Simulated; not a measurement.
Series LaX3: PBE0-D4/def2-TZVP single points on relaxed structures, gas phase. Core potentials for La, no spin–orbit coupling. Singlets are spin-restricted. Names give formal oxidation states. A dash marks a value that wasn't run or was left out as unsound. The structures are stationary points that may keep the symmetry of their start. Remarks come from the PBE and PBE0 runs and from stability tests at other levels; not every state was tested. HOMO above LUMO (over both spins in singlets and doublets, within one spin in higher multiplets; at PBE or PBE0), or a gap under 0.15 eV within one spin, warns that the state may not be the lowest or that an electron is smeared out.

```json
{"species": "LaBr3", "atoms": "4", "state": "singlet", "geometry": "PBE0-D4/def2-SVP", "HOMO (eV)": "-8.37", "LUMO (eV)": "-2.92", "gap (eV)": "5.45", "vertical IE (eV)": "10.06", "vertical triplet (eV)": "4.30", "point group (within 0.1 Å)": "C3v", "remarks": "gap within one spin near zero at PBE or PBE0 (+1 doublet), gap within one spin near zero at PBE or PBE0 (triplet)"}
{"species": "LaF3", "atoms": "4", "state": "singlet", "geometry": "PBE0-D4/def2-TZVP", "HOMO (eV)": "-9.90", "LUMO (eV)": "-2.15", "gap (eV)": "7.75", "vertical IE (eV)": "12.14", "vertical triplet (eV)": "6.39", "point group (within 0.1 Å)": "C3v", "remarks": "gap within one spin near zero at PBE or PBE0 (+1 doublet), gap within one spin near zero at PBE or PBE0 (triplet)"}
{"species": "LaCl3", "atoms": "4", "state": "singlet", "geometry": "PBE-D4/def2-SVP", "HOMO (eV)": "-8.88", "LUMO (eV)": "-2.80", "gap (eV)": "6.08", "vertical IE (eV)": "10.70", "vertical triplet (eV)": "4.87", "point group (within 0.1 Å)": "C3v", "remarks": "gap within one spin near zero at PBE or PBE0 (+1 doublet), gap within one spin near zero at PBE or PBE0 (triplet)"}
{"species": "La(NH2)3 (LaN3H6)", "atoms": "10", "state": "singlet", "geometry": "r2SCAN-D4/def2-SVP", "HOMO (eV)": "-6.00", "LUMO (eV)": "-1.18", "gap (eV)": "4.81", "vertical IE (eV)": "7.69", "vertical triplet (eV)": "3.46", "point group (within 0.1 Å)": "C3v", "remarks": "–"}
{"species": "La(N(SiH3)2)3 (LaSi6N3H18)", "atoms": "28", "state": "singlet", "geometry": "PBE-D4/def2-SVP", "HOMO (eV)": "-7.22", "LUMO (eV)": "-1.56", "gap (eV)": "5.67", "vertical IE (eV)": "–", "vertical triplet (eV)": "–", "point group (within 0.1 Å)": "–", "remarks": "–"}
```

(1) Estimate the rows for LaMe3 (C3H9La) (singlet, PBE0-D4/def2-SVP geometry); La(NMe2)3 (C6H18LaN3) (singlet, PBE-D4/def2-SVP geometry).

(1) 
```tsv
species	atoms	state	geometry	HOMO (eV)	LUMO (eV)	gap (eV)	vertical IE (eV)	vertical triplet (eV)	point group (within 0.1 Å)	remarks
LaMe3 (C3H9La)	13	singlet	PBE0-D4/def2-SVP	-6.11	-1.63	4.48	7.82	3.08	C3	gap within one spin near zero at PBE or PBE0 (+1 doublet), gap within one spin near zero at PBE or PBE0 (triplet)
La(NMe2)3 (C6H18LaN3)	28	singlet	PBE-D4/def2-SVP	-5.31	-1.31	4.00	6.69	2.72	C3	–
```

The gap (eV) runs from 4.00 (La(NMe2)3) to 7.75 (LaF3). The vertical IE (eV) runs from 6.69 (La(NMe2)3) to 12.14 (LaF3). The vertical triplet (eV) runs from 2.72 (La(NMe2)3) to 6.39 (LaF3).

Wall times, where recorded: PBE0-D4/def2-TZVP relaxation (4 atoms), 5.5 s on 4 threads; PBE0-D4/def2-TZVP single point (20 runs, 4 to 28 atoms), 1 to 63 s each on 2 to 4 threads, plus one NVIDIA H100 GPU for 4 of the runs; PBE0-D4/def2-SVP relaxation (2 runs, 4 to 13 atoms), 19 to 29 s each on 4 threads; PBE-D4/def2-SVP relaxation (3 runs, 4 to 28 atoms), 6.5 s to 2 min each on 2 to 4 threads, plus one NVIDIA H100 GPU for one of the runs; r2SCAN-D4/def2-SVP relaxation (10 atoms), 47 s on 4 threads. They ran on 2 to 4 threads of various AMD EPYC and Arm Neoverse processors, plus one NVIDIA H100 GPU for 5 of the runs. Launch command of the longest: `dft run in.yaml --threads 4 --pin off --events-out ev --progress --plain --max-ram 6963MiB`. This isn't a like-for-like benchmark. The hosts and some GPUs were shared, so the times are rough. The program was a development build.
